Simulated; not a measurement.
Q: Coulomb parameter of the 5d shell of the tantalum ion Ta3+ in the model configuration [Xe] 4f14 5d1 6s1, as a second difference U = [E(n + 0.5) + E(n - 0.5) - 2 E(n)] / (0.5)^2 with all orbitals relaxed. "Bare": the charge of the atom changes with n. "Screened": the 6s shell takes up the change at fixed total charge, which measures U(5d,5d) + U(6s,6s) - 2 U(5d,6s). All-electron calculation, scalar-relativistic Kohn-Sham, LDA (Slater exchange, Perdew-Wang correlation), spin-unpolarised, spherical densities, finite nucleus; Fermi nuclear charge, rms radius 5.3507 fm. Program: a radial shooting solver on a logarithmic mesh with Libxc functionals. Estimate both.

A: U(bare) = 11.798 eV, U(screened by 6s) = 0.908 eV, against the Slater integral F0(5d,5d) = 13.689 eV with frozen orbitals.

Time and hardware: 5 timed runs behind this took 0.19 to 0.2 s of wall time each (median 0.19 s), on one thread (processor not recorded).
